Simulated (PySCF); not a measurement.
PySCF was given this input:
```python
from pyscf import gto, scf, dft

mol = gto.M(
    atom='''
C     0.036436    1.135232    0.300912
C     0.063321   -1.140754    0.274404
C     0.784348    0.013059   -0.325761
C    -0.657227   -0.002615   -0.442038
H    -0.059110    1.197184    1.381706
H     0.070776    2.094855   -0.195781
H    -0.030438   -1.230098    1.353436
H     0.120179   -2.087472   -0.244492
H    -1.462673   -0.004000   -1.139967
''',
    basis='def2-sv(p)',
    charge=0,
    spin=1,
    verbose=4,
)

mf = dft.UKS(mol)
mf.xc = 'blyp'
mf = mf.density_fit(auxbasis='def2-universal-jkfit')
mf.kernel()
mf.analyze()
```

**Question.** What is the computed HOMO energy (DF-BLYP/def2-SV(P) (PySCF))?

**Answer.** -5.18 eV

**Question.** Estimate the number of basis functions that DF-BLYP/def2-SV(P) returns for this input.

**Answer.** 66

**Question.** Predict the dipole moment from DF-BLYP/def2-SV(P).

**Answer.** 1.05 D

**Question.** What total energy does DF-BLYP/def2-SV(P) give?

**Answer.** -155.0514 Eh

**Question.** Predict the <S^2> from DF-BLYP/def2-SV(P).

**Answer.** 0.752

**Question.** What is the computed nuclear repulsion energy (DF-BLYP/def2-SV(P))?

**Answer.** 108.5272 Eh

These values belong to the state on which the SCF converged, which isn't shown to be the lowest.
